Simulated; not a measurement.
Task: Lr IV, 100 electrons, occupied as [Rn] 5f14. Method: Dirac Kohn-Sham, LDA (Slater exchange, Perdew-Wang correlation), spin-unpolarised, spherical densities, finite nucleus; Fermi nuclear charge, rms radius 5.95 fm (estimated from 0.836 A^(1/3) + 0.57 fm); computed with a radial shooting solver on a logarithmic mesh with Libxc functionals. Some entries of the table are withheld. Estimate them.

orbital,occ.,eigenvalue (eV),<r^2> (bohr^2),r(max) (bohr)
1s1/2,2,(1),0.0001873,0.006502
2s1/2,2,-29944.76,0.002703,0.04048
2p1/2,2,-29056.12,0.001801,0.02772
2p3/2,4,-22233.23,0.002953,0.03821
3s1/2,2,-7838.227,0.01762,0.1152
3p1/2,2,-7416.501,(2),0.1056
3p3/2,4,-5798.941,(3),0.1262
3d3/2,4,-5133.290,0.01595,0.09605
3d5/2,6,-4829.847,0.01751,0.1013
4s1/2,2,-2139.667,0.07995,0.2552
4p1/2,2,-1940.199,0.07841,0.2498
4p3/2,4,-1495.062,0.1037,0.2884
4d3/2,4,-1180.248,0.1001,0.2747
4d5/2,6,-1102.668,0.1077,0.2851
4f5/2,6,-687.4203,0.09576,(4)
4f7/2,8,-665.4861,0.09918,(5)
5s1/2,2,-520.5097,0.3213,0.5154
5p1/2,2,-436.0351,0.3395,0.5238
5p3/2,4,-317.0350,0.4501,0.5998
5d3/2,4,-193.4729,0.5359,0.6306
5d5/2,6,-176.0697,0.5807,0.6541
6s1/2,2,-96.3151,1.541,1.074
6p1/2,2,-70.4202,1.885,1.155
6p3/2,4,-51.5947,2.733,1.375
5f5/2,6,-38.9706,1.136,0.7564
5f7/2,8,-36.2930,1.218,0.7730

Result: 
(1) 1s1/2 eigenvalue (eV): -153168.6
(2) 3p1/2 <r^2> (bohr^2): 0.01558
(3) 3p3/2 <r^2> (bohr^2): 0.02158
(4) 4f5/2 r(max) (bohr): 0.2362
(5) 4f7/2 r(max) (bohr): 0.2407

Timing: the run behind this needed 0.26 s of wall time on one thread of Arm Neoverse N1. The host was shared with other jobs, which can slow a run.
